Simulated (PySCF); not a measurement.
CH5ClGe. Atoms are numbered in the order given.

```xyz
8

Ge    -0.4426    -0.3734     0.0000
C      1.0667    -1.6135     0.0000
Cl     0.3711     1.6584     0.0000
H     -1.3076    -0.5049    -1.2685
H     -1.3076    -0.5049     1.2685
H      1.6845    -1.4504     0.8947
H      0.7000    -2.6518     0.0000
H      1.6845    -1.4504    -0.8947
```

The structure is a stationary point at B3LYP-D3(BJ)/def2-SVP.

These are ωB97X/def2-TZVPD (PySCF) values and carry that method's errors.

Atomic charges (e):

| atom | IAO | meta-Löwdin |
|---|---|---|
| Ge1 | 0.76 | 0.65 |
| C2 | -0.68 | -0.55 |
| Cl3 | -0.36 | -0.35 |
| H4 | -0.10 | -0.07 |
| H5 | -0.10 | -0.07 |
| H6 | 0.16 | 0.13 |
| H7 | 0.16 | 0.13 |
| H8 | 0.16 | 0.13 |
